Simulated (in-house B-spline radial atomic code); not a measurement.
Ionisation energies with and without relativity, with size and susceptibility from the Dirac run. Dirac energy differences include first-order Breit, QED and recoil terms. NIST's values go from ground level to ground level; the uncertainty of those that are theory runs from under 0.1 % in few-electron ions to several per cent in heavy many-electron ones. Computed with a B-spline radial code for spherical atoms: non-relativistic Hartree-Fock and Dirac-Hartree-Fock, averages of the configuration (point nuclei without relativity, finite nuclei with it).

For ions that NIST doesn't list, the configuration is carried over from the isoelectronic series.

```
 ion  configuration  configuration after  ionisation non-relativistic (eV)  ionisation Dirac Breit and QED (eV)  tabulated value (eV)    tabulated kind  radius at density 0.001 (bohr)  diamagnetic susceptibility (10⁻⁶ cm³/mol)
Es5+       [Rn] 5f8             [Rn] 5f7                             85.49                                74.17                    71  tabulated theory                           3.073                                    -33.087
Fm5+       [Rn] 5f9             [Rn] 5f8                             87.65                                75.89                    74  tabulated theory                           3.044                                     -32.79
Md5+      [Rn] 5f10             [Rn] 5f9                                 ?                                    ?                     ?  tabulated theory                               ?                                          ?
No5+      [Rn] 5f11            [Rn] 5f10                             91.90                                79.20                    74  tabulated theory                           2.988                                    -32.177
Lr5+      [Rn] 5f12            [Rn] 5f11                             94.00                                80.80                    80  tabulated theory                           2.961                                    -31.866
Rf5+      [Rn] 5f13            [Rn] 5f12                             96.07                                82.36                    77  tabulated theory                           2.936                                    -31.554
Db5+      [Rn] 5f14            [Rn] 5f13                             98.12                                83.89                    86  tabulated theory                           2.911                                    -31.242
Sg5+  [Rn] 5f14 6d1            [Rn] 5f14                                 ?                                    ?                     ?    semi-empirical                               ?                                          ?
Bh5+  [Rn] 5f14 6d2        [Rn] 5f14 6d1                             61.98                                59.38                  62.1    semi-empirical                           3.192                                    -33.466
Hs5+  [Rn] 5f14 6d3        [Rn] 5f14 6d2                                 ?                                    ?                     ?    semi-empirical                               ?                                          ?
Mt5+  [Rn] 5f14 6d4        [Rn] 5f14 6d3                             66.81                                64.04                     -                 -                           3.236                                    -34.956
Ds5+  [Rn] 5f14 6d5        [Rn] 5f14 6d4                             69.24                                66.37                    65  tabulated theory                           3.228                                    -35.499
```

Question: Fill in the row of Md5+.

Answer: ionisation non-relativistic (eV): 89.79; ionisation Dirac Breit and QED (eV): 77.56; tabulated value (eV): 76; radius at density 0.001 (bohr): 3.015; diamagnetic susceptibility (10⁻⁶ cm³/mol): -32.486.

Question: Fill in the row of Sg5+.

Answer: ionisation non-relativistic (eV): 59.56; ionisation Dirac Breit and QED (eV): 57.06; tabulated value (eV): 59.3; radius at density 0.001 (bohr): 3.103; diamagnetic susceptibility (10⁻⁶ cm³/mol): -32.463.

Question: Fill in the row of Hs5+.

Answer: ionisation non-relativistic (eV): 64.39; ionisation Dirac Breit and QED (eV): 61.71; tabulated value (eV): 64; radius at density 0.001 (bohr): 3.228; diamagnetic susceptibility (10⁻⁶ cm³/mol): -34.287.

Run times: 48 timed runs behind this needed 0.09 to 3.1 s of wall time each (median 0.82 s), on one thread (processor not recorded).
